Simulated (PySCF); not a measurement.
Isomers of C4HClN2O and their computed core-level spectra.

Computed with delta-SCF UKS SCAN, pcX-2 on the ionised atom, pcseg-1 elsewhere, spin-free X2C (PySCF 2.14.0). Geometries: GFN2-xTB; isolated species, one conformer each.

Line lists (1s up to Mg, 2p3/2 beyond; areas count atoms within a level, one atom standing for each set equivalent by bonding):
1. C 1s: 291.96 (area 1), 293.02 (area 1), 293.53 (area 1), 294.59 (area 1) eV; N 1s: 405.71 (area 1), 406.99 (area 1) eV; O 1s: 541.68 eV; Cl 2p3/2: 207.95 eV
2. C 1s: 292.92 (area 1), 292.95 (area 1), 293.65 (area 1), 294.60 (area 1) eV; N 1s: 405.59 (area 1), 406.14 (area 1) eV; O 1s: 541.70 eV; Cl 2p3/2: 207.37 eV
3. C 1s: 292.29 (area 1), 292.78 (area 1), 294.29 (area 1), 294.38 (area 1) eV; N 1s: 405.43 (area 1), 406.08 (area 1) eV; O 1s: 541.66 eV; Cl 2p3/2: 207.82 eV
4. C 1s: 291.14 (area 1), 291.62 (area 1), 293.69 (area 1), 295.15 (area 1) eV; N 1s: 405.84 (area 1), 406.61 (area 1) eV; O 1s: 541.34 eV; Cl 2p3/2: 207.90 eV

Structures:
A. `C#CC1=NOC(Cl)=N1`
B. `N#Cc1ncc(Cl)o1`
C. `N#Cc1cc(Cl)on1`
D. `N#Cc1nc(Cl)co1`

Problem. Which list belongs to which compound?

Solution. 
- 1 = C: another candidate has the same counts of sites, so positions decide. C 1s: 291.96 aromatic CH carbon, 293.02 nitrile carbon, 293.53 substituted aromatic carbon, 294.59 aromatic C–Cl carbon; N 1s: 405.71 nitrile nitrogen, 406.99 pyridine-type nitrogen; O 1s: 541.68 ring oxygen; Cl 2p3/2: 207.95 aryl chlorine.
- 2 = D: another candidate has the same counts of sites, so positions decide. C 1s: 292.92 nitrile carbon, 292.95 aromatic CH next to a ring oxygen, 293.65 aromatic C–Cl carbon, 294.60 substituted aromatic carbon; N 1s: 405.59 nitrile nitrogen, 406.14 pyridine-type nitrogen; O 1s: 541.70 furan-type oxygen; Cl 2p3/2: 207.37 aryl chlorine.
- 3 = B: another candidate has the same counts of sites, so positions decide. C 1s: 292.29 aromatic CH next to a ring nitrogen, 292.78 nitrile carbon, 294.29 aromatic C–Cl carbon, 294.38 substituted aromatic carbon; N 1s: 405.43 nitrile nitrogen, 406.08 pyridine-type nitrogen; O 1s: 541.66 furan-type oxygen; Cl 2p3/2: 207.82 aryl chlorine.
- 4 = A: another candidate has the same counts of sites, so positions decide. C 1s: 291.14 terminal alkyne carbon, 291.62 alkyne carbon, 293.69 substituted aromatic carbon, 295.15 aromatic C–Cl carbon; N 1s: 405.84 pyridine-type nitrogen, 406.61 pyridine-type nitrogen; O 1s: 541.34 ring oxygen; Cl 2p3/2: 207.90 aryl chlorine.

The 2p values aren't plain energy differences: one relaxed spin-free 2p hole is combined with a matrix within the shell (ground-state 2p orbital-energy differences and spin–orbit coupling). 2p3/2, the mean of its two sublevels, lies a third of the splitting below the shell's mean and 2p1/2 two thirds above it; the statistical areas are 2:1. 1 of these hole states is spin-contaminated (⟨S²⟩ 0.87, against 0.75; counted from 0.85) and less certain.

Time and hardware: 4 timed runs behind this (inputs of 9 atoms) needed 2.1 to 2.3 min of wall time each, on one thread (processor not recorded).
